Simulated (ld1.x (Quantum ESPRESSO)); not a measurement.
**Scattering properties, PAW potential for No**

No (Z = 102), PAW, made with ld1.x (Quantum ESPRESSO) 7.5 (PBEsol, scalar-relativistic). Core [Xe] 4f14 5d10, reference 5f14 6s2 6p6 7s2 7p0. Waves: 6s (bound): rcut 1.55, rcutus 2.05 bohr; 7s (bound): rcut 1.55, rcutus 2.05 bohr; 6p (bound): rcut 2.05, rcutus 2.45 bohr; 7p (bound, empty): rcut 2.05, rcutus 2.45 bohr; 5f (bound): rcut 1.00, rcutus 1.35 bohr; 5f channel at 0.05 Ry: rcut 1.00, rcutus 1.35 bohr; 6d channel at -0.1 Ry: rc 2.65 bohr. Local part: the d channel. Core correction: Bessel-smoothed model core inside 1.15 bohr. Augmentation charge: BG, radius 0.80 bohr.

The phase is arctan(r·u′/u) with u = r·R(r), unwrapped; energies in Ry, scanned from -7 to 5 Ry. A pole is an energy at which the radial function vanishes at the test radius. The pseudo phase is shifted by a multiple of π to meet the all-electron one at the reference energy, and phase errors are pseudo minus all-electron; the curves can meet again beyond the range given. Levels narrower than the energy grid can be missing from the lists of poles.

Problem. For each channel, where are the poles, and over which energies does the pseudopotential scatter like the atom?

Solution.

| channel | radius (bohr) | reference energy (Ry) | poles, all-electron | poles, pseudo | unbroken range about the reference energy with phases within 0.05 rad | phase error 1 Ry above the reference energy (rad) |
| --- | --- | --- | --- | --- | --- | --- |
| s | 2.91 | -0.31 | -4.69, 2.04 | -4.69, 2.03 | below 4.8 | -0.000 |
| p | 2.91 | -0.06 | -1.74, 4.11 | -1.74, 3.36 | below 1.1 | -0.026 |
| d | 2.91 | -0.10 | 1.03 | 1.02 | below 2.7 | -0.003 |
| f | 2.91 | -0.43 | -0.39, 4.12 | -0.39, 4.07 | the whole range | -0.000 |

Phases in the s channel:

| E (Ry) | all-electron | pseudo |
| --- | --- | --- |
| -7.00 | 1.431 | 1.431 |
| -6.48 | 1.424 | 1.424 |
| -5.96 | 1.415 | 1.415 |
| -5.44 | 1.404 | 1.404 |
| -4.92 | 1.371 | 1.371 |
| -4.40 | -1.733 | -1.733 |
| -3.88 | -1.759 | -1.759 |
| -3.36 | -1.780 | -1.780 |
| -2.84 | -1.806 | -1.806 |
| -2.32 | -1.842 | -1.842 |
| -1.80 | -1.898 | -1.898 |
| -1.28 | -1.998 | -1.998 |
| -0.76 | -2.233 | -2.233 |
| -0.24 | -3.034 | -3.034 |
| 0.28 | -4.141 | -4.141 |
| 0.80 | -4.484 | -4.484 |
| 1.32 | -4.617 | -4.618 |
| 1.84 | -4.691 | -4.692 |
| 2.36 | -4.743 | -4.745 |
| 2.88 | -4.788 | -4.791 |
| 3.40 | -4.835 | -4.840 |
| 3.92 | -4.893 | -4.902 |
| 4.44 | -4.982 | -5.003 |
| 4.96 | -5.161 | -5.232 |

Cost: the run behind this took 3 s of wall time on one thread (processor not recorded).
